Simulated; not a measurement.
All-electron atom: Eu4+ in [Xe] 4f5. Method: Dirac Kohn-Sham, BLYP, spin-unpolarised, spherical densities, finite nucleus; open shells fill j = l - 1/2 first; Fermi nuclear charge, rms radius 5.1115 fm; computed with a radial shooting solver on a logarithmic mesh with Libxc functionals.

Spin-orbit splittings of the eigenvalues, e(l+1/2) - e(l-1/2), with zeta = 2 splitting/(2l+1) and mean radii in bohr:

| shell | occ. | splitting (eV) | zeta (eV) | <r> j=l-1/2 | <r> j=l+1/2 |
|---|---|---|---|---|---|
| 2p | 6 | 648.2 | 432.1 | 0.07907 | 0.08580 |
| 3p | 6 | 132.1 | 88.04 | 0.2388 | 0.2517 |
| 3d | 10 | 28.72 | 11.49 | 0.2236 | 0.2276 |
| 4p | 6 | 29.48 | 19.65 | 0.5768 | 0.6056 |
| 4d | 10 | 5.342 | 2.137 | 0.6419 | 0.6519 |
| 4f | 5 | 0.7367 | 0.2105 | 0.8204 | 0.8285 |
| 5p | 6 | 4.659 | 3.106 | 1.448 | 1.523 |

The run behind this took 0.13 s of wall time on one thread of Arm Neoverse V2. The host was shared, so the time is rough.
